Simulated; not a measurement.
Results of a calculation; reference values are marked as such.
The astatine ion At3+, 82 electrons, occupied as [Xe] 4f14 5d9 6s2 6p2 7p1 (not the ground configuration).

Code: a radial shooting solver on a logarithmic mesh with Libxc functionals. Model: Dirac Kohn-Sham, PBE, spin-unpolarised, spherical densities, finite nucleus; open shells fill j = l - 1/2 first; Fermi nuclear charge, rms radius 5.5391 fm.

Energy parts (eV):
total: -623563.79
kinetic: 735192.84
electron-nucleus: -1582433.48
Hartree: 234943.68
exchange-correlation: -11266.83

Orbitals (lengths in bohr, moments of r in powers of bohr):
| orbital | occ. | eigenvalue (eV) | <1/r> |
|---|---|---|---|
| 1s1/2 | 2 | -95713.06 | 107.1 |
| 2s1/2 | 2 | -17371.13 | 26.67 |
| 2p1/2 | 2 | -16715.81 | 26.64 |
| 2p3/2 | 4 | -14116.12 | 20.80 |
| 3s1/2 | 2 | -4269.228 | 9.767 |
| 3p1/2 | 2 | -3970.337 | 9.681 |
| 3p3/2 | 4 | -3384.276 | 8.150 |
| 3d3/2 | 4 | -2894.440 | 8.051 |
| 3d5/2 | 6 | -2771.180 | 7.719 |
| 4s1/2 | 2 | -1036.992 | 4.163 |
| 4p1/2 | 2 | -905.4390 | 4.054 |
| 4p3/2 | 4 | -759.0563 | 3.526 |
| 4d3/2 | 4 | -545.0269 | 3.335 |
| 4d5/2 | 6 | -517.7191 | 3.219 |
| 4f5/2 | 6 | -238.8168 | 2.907 |
| 4f7/2 | 8 | -232.3141 | 2.863 |
| 5s1/2 | 2 | -226.2369 | 1.775 |
| 5p1/2 | 2 | -178.9982 | 1.659 |
| 5p3/2 | 4 | -148.8130 | 1.468 |
| 5d3/2 | 4 | -80.8710 | 1.222 |
| 5d5/2 | 5 | -76.7554 | 1.181 |
| 6s1/2 | 2 | -53.0107 | 0.7300 |
| 6p1/2 | 2 | -40.4438 | 0.6431 |
| 6p3/2 | 0 | -35.6170 | 0.5782 |
| 6d3/2 | 0 | -20.6272 | 0.4193 |
| 6d5/2 | 0 | -20.1368 | 0.4087 |
| 7s1/2 | 0 | -20.0300 | 0.3343 |
| 7p1/2 | 1 | -16.4589 | 0.2963 |
| 7p3/2 | 0 | -15.2873 | 0.2781 |

The highest occupied level is 7p1/2 at -16.459 eV. The configuration is held as typed, so some empty levels lie below it. The electron density at the nucleus is 3.504e+06 e/bohr^3. Summed over all electrons, <r^2> = 62.56 bohr^2, which gives a Langevin (diamagnetic) susceptibility term of -49.5 x 10^-6 cm^3/mol. The density falls to 0.001 e/bohr^3 at r = 4.85 bohr.

Time and hardware: the run behind this took 0.21 s (wall time) on one thread (processor not recorded).
